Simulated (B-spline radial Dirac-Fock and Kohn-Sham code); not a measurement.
**Magnetic form factor of the 4f shell of Fr²⁸⁺**

System: francium as Fr²⁸⁺ in the configuration 1s2 2s2 2p6 3s2 3p6 3d10 4s2 4p6 4d10 4f13.

The run's input, task.json:

```json
{"items": [{
  "Z": 87,
  "q": 28,
  "cfg": [[1, 0, 2], [2, 0, 2], [2, 1, 6], [3, 0, 2], [3, 1, 6], [3, 2, 10], [4, 0, 2], [4, 1, 6], [4, 2, 10], [4, 3, 13]],
  "A": 223,
  "rrms": 5.6951,
  "do": ["scatter"],
  "s": [0.0, 0.04, 0.05, 0.06, 0.07, 0.09, 0.12, 0.15, 0.19, 0.25, 0.32, 0.4, 0.51, 0.66, 0.84, 1.07, 1.36, 1.74, 2.22, 2.83, 3.61, 4.61, 5.88],
  "pz": [0, 0.1, 0.2, 0.3, 0.4, 0.5, 0.6, 0.8, 1.0, 1.2, 1.4, 1.6, 1.8, 2.0, 2.5, 3.0, 4.0, 5.0, 7.0, 10.0, 15.0, 20.0, 30.0, 40.0, 60.0, 100.0],
  "hv_scatter": [5000, 8047.8, 10000, 30000, 50000, 100000, 200000, 500000]
}]}
```

Run with: `python xray_run.py task.json out`

These are calculated numbers from a radial atomic solver; the model is relativistic Hartree-Fock (Dirac-Fock) wave functions, averaged over the configuration. ⟨j_K⟩ is the integral of the 4f radial density with the spherical Bessel function j_K(4πsr), s = sin θ/λ.

Hund's rules give S = 1/2, L = 3, J = 7/2 for 4f13, so g = 1.143, and the dipole approximation is F = ⟨j0⟩ + C₂⟨j2⟩ with C₂ = (2 − g)/g = 0.750.

```
s (Å⁻¹)    ⟨j0⟩    ⟨j2⟩    ⟨j4⟩    ⟨j6⟩  F (dipole)
      0  1.0000  0.0000  0.0000  0.0000      1.0000
   0.04  0.9981  0.0008  0.0000  0.0000      0.9987
   0.05  0.9970  0.0012  0.0000  0.0000      0.9979
   0.06  0.9957  0.0017  0.0000  0.0000      0.9970
   0.07  0.9942  0.0023  0.0000  0.0000      0.9959
   0.09  0.9904  0.0038  0.0000  0.0000      0.9933
   0.12  0.9831  0.0068  0.0000  0.0000      0.9881
   0.15  0.9737  0.0105  0.0000  0.0000      0.9815
   0.19  0.9581  0.0166  0.0001  0.0000      0.9705
   0.25  0.9286  0.0281  0.0003  0.0000      0.9496
   0.32  0.8857  0.0445  0.0009  0.0000      0.9191
    0.4  0.8272  0.0663  0.0020  0.0000      0.8769
   0.51  0.7347  0.0992  0.0050  0.0002      0.8090
   0.66  0.5964  0.1439  0.0121  0.0007      0.7044
   0.84  0.4314  0.1885  0.0259  0.0023      0.5728
   1.07  0.2500  0.2201  0.0495  0.0070      0.4151
   1.36  0.0920  0.2180  0.0807  0.0181      0.2555
```

Radial moments of the shell: ⟨r²⟩ = 0.1610, ⟨r⁴⟩ = 0.04388, ⟨r⁶⟩ = 0.01829 in powers of bohr.
